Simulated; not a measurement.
Sr+, 37 electrons, occupied as [Kr] 5s1 (the NIST ground configuration).

All-electron calculation, scalar-relativistic Kohn-Sham, LDA (Slater exchange, Perdew-Zunger correlation), spin-polarised, spherical densities, finite nucleus; open shells are filled with parallel spins first (spin-orbit coupling, left out, can overturn this in heavy ions); Fermi nuclear charge, rms radius 4.224 fm. Program: a radial shooting solver on a logarithmic mesh with Libxc functionals.

Energy parts (hartree):
total: -3175.56670
kinetic: 3255.40716
electron-nucleus: -7642.96077
Hartree: 1313.03418
exchange-correlation: -101.04727

Orbitals (lengths in bohr, moments of r in powers of bohr; <r^-3> diverges for s and p1/2; r(90%) holds 90 % of the orbital's charge):
orbital  occ.  eigenvalue (hartree)       <r^4>      <r>  <r^-3>  r(90%)
1s up       1             -585.0139  0.00001107  0.03921       -  0.0702
1s down     1             -585.0132  0.00001107  0.03921       -  0.0702
2s up       1             -79.43678    0.002132   0.1727       -   0.267
2s down     1             -79.43633    0.002132   0.1727       -   0.267
2p up       3             -70.67294    0.001532   0.1505    1800   0.245
2p down     3             -70.67251    0.001532   0.1505    1800   0.245
3s up       1             -12.46376      0.1224   0.4931       -   0.732
3s down     1             -12.46302      0.1224   0.4931       -   0.732
3p up       3              -9.63588      0.1410   0.4992   279.1   0.759
3p down     3              -9.63509      0.1410   0.4992   279.1   0.759
3d up       5              -4.94979      0.1879   0.4986   35.28   0.809
3d down     5              -4.94895      0.1878   0.4985   35.29   0.809
4s up       1              -1.73906       6.777    1.355       -    1.99
4s down     1              -1.73633       6.712    1.353       -    1.99
4p up       3              -1.07452       13.17    1.565   31.64    2.35
4p down     3              -1.07022       12.80    1.558   31.84    2.34
5s up       1              -0.32571       403.6    3.826       -    5.55
5s down     0              -0.29585       430.5    3.853       -    5.64

The highest occupied level is 5s up at -8.863 eV. Summed over all electrons, <r^2> = 43.08 bohr^2, which gives a Langevin (diamagnetic) susceptibility term of -34.1 x 10^-6 cm^3/mol. Spin moment in Bohr magnetons: 1. The spin density at the nucleus is 7.997 e/bohr^3 (1s 0.042, 2s 0.008, 3s -0.014, 4s -0.096, 5s 8.056).

Time and hardware: the run behind this took 0.21 s of wall time on one thread (processor not recorded).
